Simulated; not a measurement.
Values are calculated unless marked as measured or tabulated.
Numerical settings for the francium ion Fr+, [Rn]. Code: a radial shooting solver on a logarithmic mesh with Libxc functionals. Model: Dirac Kohn-Sham, LDA (Slater exchange, Perdew-Wang correlation), spin-unpolarised, spherical densities, finite nucleus; Fermi nuclear charge, rms radius 5.6951 fm. The defaults (mesh step 0.008 in ln r, mesh end at 40 bohr or more with all orbitals vanishing there, Anderson mixing 0.5 over 9 steps, residual threshold near 1e-9 with the energy settled to 1e-9 hartree or 1e-11 of itself, here a cap of 77 iterations) give E = -24305.674 hartree and 6p3/2 at -16.357 eV in 14 iterations. Run on one thread of a shared host, so times are rough (Arm Neoverse V1): 0.18 s of CPU time, 0.18 s wall, 14 iterations on 2360 mesh points. Changes against that run (0 stands for a change within the tolerance of the run):

setting	iterations	converged	E (mhartree)	e(6p3/2) (meV)	CPU (s)
mesh step in ln r 0.08	2	no	diverged	-	0.02
mesh step in ln r 0.05	14	yes	+0.414	-0.00924	0.04
mesh step in ln r 0.12	4	no	diverged	-	0.01
mesh end (bohr) 5	14	yes	+51	+1.01e+03	0.16
mesh end (bohr) 3	13	level above zero	+2.28e+03	+1.87e+04	0.13
residual threshold 0.1	9	yes	0	+2.27	0.14
residual threshold 1e-13	21	yes	0	0	0.23
mixing 2.5	14	yes	0	0	0.18
linear mixing, mixing 0.5	30	yes	0	0	0.29
linear mixing, mixing 0.05	77	no	+0.151	-98	0.8
mixing history 20	20	yes	0	0	0.22
iteration cap 3	3	no	+28.1	-576	0.06

Settled on a wrong energy, with an occupied level pushed above zero by the early mesh end: mesh end (bohr) 3 (+2.28 hartree). Apart from these: settings that end as converged yet miss the energy by more than 1 mhartree: mesh end (bohr) 5 (+0.051 hartree). A mesh that ends early acts as a hard wall.
